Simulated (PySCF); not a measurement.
# Computed properties of In(H)2(iPr) (C₃H₉In), SMILES C[CH](C)[InH2]

In(H)2(iPr) (C3H9In), SMILES C[CH]([InH2])C. Geometry optimised at B3LYP-D3(BJ)/def2-SVP. The structure was generated by enumeration; whether it is a known compound was not checked. The def2 effective core potentials stand for the cores of In; spin–orbit coupling is left out. Other conformers were not sampled. All values are computed for the isolated molecule unless a solvent is named; none is compared with measurement here.

**Structure.** The optimised structure has Cs symmetry. All 33 harmonic modes at B3LYP-D3(BJ)/def2-SVP (PySCF) are real, so it is a minimum. With heavy atoms numbered as in [InH2:1][CH:4]([CH3:5])[CH3:6], the shortest bond between them is C4–C5 at 1.531 Å and the longest In1–C4 at 2.215 Å.

**Vibrations.** The strongest infrared lines (harmonic, unscaled, degenerate partners summed) lie at 1723 cm⁻¹ (341 km/mol, H 99 %), 603 cm⁻¹ (234 km/mol, H 98 %), 1718 cm⁻¹ (216 km/mol, H 99 %). The softest mode is at 29 cm⁻¹ and the zero-point energy is 64.6 kcal/mol.

**Electronic structure.** B3LYP/def2-TZVP (PySCF) places the frontier levels at -6.58 and -1.91 eV, a gap of 4.67 eV, and gives a dipole moment of 0.85 D and a mean polarisability of 79.2 bohr³. PBE/def2-TZVP (PySCF) at the same geometry gives -5.68 and -2.35 eV, so its gap is 1.34 eV narrower. An orbital gap is neither the optical nor the fundamental gap.

**Excitations.** TDA-B3LYP/def2-SVPD (PySCF) has S1 at 3.71 eV (334 nm, f = 0.001, dark); the most intense of the 10 singlets computed lies at 6.20 eV (f = 0.28). T1 (TDA) is at 3.44 eV, 0.27 eV under S1. TDA-PBE/def2-SVPD (PySCF) puts S1 at 3.46 eV. No vertical singlet excitation falls in the visible range (under 3.1 eV).
